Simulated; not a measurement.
Reactions of C2H9BSi2 (`C=CB[SiH2][SiH3]`).

Program: an electronic-structure code. Geometries: PBE0-D4/def2-TZVP. ΔE: electronic, gas phase. CCSD(T)/CBS adds triple-zeta CCSD(T) − MP2 to the extrapolated MP2 energy (def2 sets, frozen cores). This one scheme is used for every species, atoms too. DFT in def2-TZVPP. B3LYP here is the variant with VWN-RPA as its local correlation; programs differ in this. No spin–orbit coupling; open shells (•) take unrestricted orbitals. Spin–orbit coupling would lower the free atoms: a little for B, C, Si. def2 core potentials past Kr. For I, In outer-core shells are correlated without core-valence functions, so the limit isn't a true one: a few kJ/mol of doubt a bond, and 10 to 20 or more in all where bonds break to atoms. One conformer a species, not always the lowest.

| reaction | B3LYP-D4 (kcal/mol) | ωB97X-V (kcal/mol) | CCSD(T)/CBS(def2) (kcal/mol) |
| --- | --- | --- | --- |
| `C=CB[SiH2][SiH3]` + HI → `C=CBI` + disilane | -20.8 | -20.9 | -22.2 |
| `C=CB[SiH2][SiH3]` + ethylene → disilane + `C=CBC=C` | -9.3 | -9.1 | -8.8 |
| `C=CB[SiH2][SiH3]` + H₂ → `B[SiH2][SiH3]` + ethylene | 3.3 | 2.0 | 2.8 |
| `C=CB[SiH2][SiH3]` + `[NH2][InH2]` → `NB[SiH2][SiH3]` + `C=[CH][InH2]` | -19.3 | -19.9 | -18.9 |
| `C=CB[SiH2][SiH3]` + HCl → `[SiH3][SiH2]BCl` + ethylene | -15.8 | -16.6 | -16.3 |
| `C=CB[SiH2][SiH3]` + `OCF` → `FCO[SiH2][SiH3]` + `BC=C` | -19.7 | -19.9 | -19.4 |
| `C=CB[SiH2][SiH3]` → `BC(=C)[SiH2][SiH3]` | -1.2 | -1.4 | -1.6 |
| `C=CB[SiH2][SiH3]` + `OBCl` → `[SiH3][SiH2]OBCl` + `BC=C` | -20.0 | -19.8 | -19.8 |
| `C=CB[SiH2][SiH3]` → B• + 2 C• + 9 H• + 2 Si• | 1162.9 | 1164.5 | 1156.7 |
| `C=CB[SiH2][SiH3]` + `O[SiH](S)Cl` → `O[SiH](S)[SiH2][SiH3]` + `C=CBCl` | -2.1 | -1.8 | -1.3 |

Largest T1 diagnostic: 0.016, for `[NH2][InH2]`.

Wall times of runs on species here (2 to 14 atoms): PBE0-D4/def2-TZVPP single point (22 runs), 0.05 to 6.5 s each; wB97X-V/def2-TZVPP single point (22 runs), 0.15 to 14 s each; PBE0-D4/def2-TZVP relaxation (22 runs), 0.15 s to 1.7 min each; PBE0-D4/def2-TZVP vibrational analysis (16 runs), 0.15 s to 3.2 min each. They ran on 2 to 4 threads of various AMD EPYC, Arm Neoverse and Intel Xeon processors (where recorded). Some hosts were shared with other jobs. The program was a development build.
